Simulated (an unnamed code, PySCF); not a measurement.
Breaking the H–H spacing in H6 ring (multiplicity 1 held). Energies count from the point at 0.900 Å.
Geometry at that point (charge 0, multiplicity 1):
```xyz
6

H      0.9000     0.0000     0.0000
H      0.4500     0.7794     0.0000
H     -0.4500     0.7794     0.0000
H     -0.9000     0.0000     0.0000
H     -0.4500    -0.7794     0.0000
H      0.4500    -0.7794     0.0000
```

R- and RO- levels are restricted; in cc, def2 and unpolarised 6-31G sets they are followed outwards from rest. U- levels take the lowest unrestricted solution at each point, which mixes spins at long bonds. Active spaces are followed from rest. Levels need not reach the same state.

Rows in 6-31G* carry no dispersion term and start afresh at each structure (6-31G* with six Cartesian d functions).

Run with the unnamed code (Gaussian orbitals); PySCF for 6-31G* rows. Each number belongs to the level named beside it.

```tsv
level	energy at R = 3.600 Å (eV)
R-HF/6-31G*	23.509
R-HF/cc-pVTZ	22.696
R-PBE/cc-pVTZ	16.643
R-B3LYP/cc-pVTZ	17.938
U-B3LYP/cc-pVTZ	11.262
R-SCS-MP2/cc-pVTZ	16.627
R-CCSD/cc-pVTZ	-3.561
R-CCSD(T)/cc-pVTZ	-8.191
FIC-MRCISD on CASSCF(6,6)/cc-pVTZ	[?]
```

The negative R-CCSD and R-CCSD(T) values are a failure of restricted coupled cluster, whose curve turns over as all six bonds are stretched, and are not the true energy of pulling the ring apart.

Problem. Fill in the missing entries.

Solution. 
- FIC-MRCISD on CASSCF(6,6)/cc-pVTZ, energy at R = 3.600 Å (eV): 10.715

Doubts at one or more of the structures used: a restricted determinant that unrestricted orbitals would lower (R-HF/6-31G*, R-HF/cc-pVTZ, R-PBE/cc-pVTZ, R-B3LYP/cc-pVTZ, R-SCS-MP2/cc-pVTZ, R-CCSD/cc-pVTZ, R-CCSD(T)/cc-pVTZ); a spin-contaminated determinant (U-B3LYP/cc-pVTZ); other coupled-cluster roots lie near (R-CCSD/cc-pVTZ, R-CCSD(T)/cc-pVTZ); T1 above 0.05 (R-CCSD/cc-pVTZ, R-CCSD(T)/cc-pVTZ).

The unnamed code is an electronic-structure program.
